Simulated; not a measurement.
Consider the formal exchange of groups at the Si–C bond: `C[SiH](Cl)Cl` + `C#CC[CH2][GeH3]` → `Cl[SiH](Cl)C[CH2][GeH3]` + `C#CC`.

Gas-phase electronic energies from the program, PBE0-D4/def2-TZVP geometries. CCSD(T)/CBS adds triple-zeta CCSD(T) − MP2 to the extrapolated MP2 energy (def2 sets, frozen cores). This one scheme is used for every species. Functionals use def2-TZVPP. B3LYP here is the variant with VWN-RPA as its local correlation; programs differ in this. For Ge outer-core shells are correlated without core-valence functions, which leaves a few kJ/mol of doubt a bond. Scalar relativity is left out up to krypton. Each species was taken in one conformer, which may not be the lowest.

(1) Is it downhill or uphill in electronic energy at CCSD(T)/CBS, and by how much? (Best estimate.)

(2) What do these levels give: PBE-D4, ωB97X-V, ωB97M-V, B2PLYP, PBE, r2SCAN, PBE0, B3LYP, HF/def2-TZVPP, SCS-MP2/def2-QZVPP, MP2/CBS(def2), CCSD/CBS(def2)? (Estimate.)

Largest T1 diagnostic among the species: 0.011.

Results:

(1) Computed: Uphill: ΔE = +9.4 kJ/mol.

(2) Computed: PBE-D4 6.7, ωB97X-V 8.8, ωB97M-V 8.2, B2PLYP 13.1, PBE 11.9, r2SCAN 11.5, PBE0 12.3, B3LYP 15.1, HF/def2-TZVPP 18.3, SCS-MP2/def2-QZVPP 11.4, MP2/CBS(def2) 9.6, CCSD/CBS(def2) 10.6 kJ/mol.

In def2-TZVPP, CCSD(T) changes the Hartree–Fock value by −8.8 kJ/mol (the triples alone add −1.2 kJ/mol) and MP2 changes it by −8.6 kJ/mol. The D4 term adds −8.5 kJ/mol with B3LYP and −5.0 kJ/mol with PBE0; it sums over pairs of atoms, weighted by their polarisabilities, and B3LYP, whose exchange is more repulsive, gets the larger term.

Wall times of runs on species here (7 to 14 atoms): PBE0-D4/def2-TZVPP single point (4 runs), 0.75 to 3.6 s each on 2 to 4 threads, plus one NVIDIA H100 GPU for 2 of the runs; PBE0-D4/def2-TZVP vibrational analysis (3 runs), 21 s to 1.9 min each on 2 to 4 threads, plus one NVIDIA H100 GPU for one of the runs. They ran on AMD EPYC 7R13 or Arm Neoverse V1 (where recorded). Some hosts and some GPUs were shared, so the times are rough. The program was a development build.
